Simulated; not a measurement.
Cn, 112 electrons, occupied as [Rn] 5f14 6d10 7s2 (a chosen configuration; the ground configuration is not known). Calculated with a radial shooting solver on a logarithmic mesh with Libxc functionals: Dirac Kohn-Sham, AM05, spin-unpolarised, spherical densities, point nucleus.

Spin-orbit splittings of the eigenvalues, e(l+1/2) - e(l-1/2), with zeta = 2 splitting/(2l+1) and mean radii in bohr:

shell,occ.,splitting (eV),zeta (eV),<r> j=l-1/2,<r> j=l+1/2
2p,6,10890,7263,0.03116,0.04463
3p,6,2635,1757,0.09852,0.1225
3d,10,447.2,178.9,0.1044,0.1109
4p,6,750.5,500.3,0.2244,0.2684
4d,10,120.3,48.11,0.2597,0.2712
4f,14,35.37,10.11,0.2504,0.2558
5p,6,215.3,143.6,0.4603,0.5469
5d,10,30.21,12.08,0.5785,0.6043
5f,14,6.318,1.805,0.7036,0.7207
6p,6,44.34,29.56,0.9923,1.232
6d,10,3.192,1.277,1.665,1.826

Time and hardware: the run behind this needed 0.3 s of wall time on one thread (processor not recorded).
